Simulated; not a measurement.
All-electron atom: Db+ in [Rn] 5f14 6d2 7s2. Method: Dirac Kohn-Sham, PBE, spin-unpolarised, spherical densities, point nucleus; open shells fill j = l - 1/2 first; computed with a radial shooting solver on a logarithmic mesh with Libxc functionals.

Spin-orbit splittings of the eigenvalues, e(l+1/2) - e(l-1/2), with zeta = 2 splitting/(2l+1) and mean radii in bohr:

| shell | occ. | splitting (eV) | zeta (eV) | <r> j=l-1/2 | <r> j=l+1/2 |
|---|---|---|---|---|---|
| 2p | 6 | 7594 | 5062 | 0.03589 | 0.04810 |
| 3p | 6 | 1810 | 1206 | 0.1111 | 0.1328 |
| 3d | 10 | 331.8 | 132.7 | 0.1136 | 0.1197 |
| 4p | 6 | 501.9 | 334.6 | 0.2530 | 0.2937 |
| 4d | 10 | 85.87 | 34.35 | 0.2862 | 0.2974 |
| 4f | 14 | 24.52 | 7.006 | 0.2782 | 0.2835 |
| 5p | 6 | 135.6 | 90.40 | 0.5283 | 0.6120 |
| 5d | 10 | 19.68 | 7.870 | 0.6600 | 0.6873 |
| 5f | 14 | 3.330 | 0.9513 | 0.8883 | 0.9148 |
| 6p | 6 | 22.79 | 15.19 | 1.219 | 1.486 |
| 6d | 2 | 1.317 | 0.5267 | 2.219 | 2.386 |

Timing: the run behind this took 0.24 s (wall time) on one thread (processor not recorded).
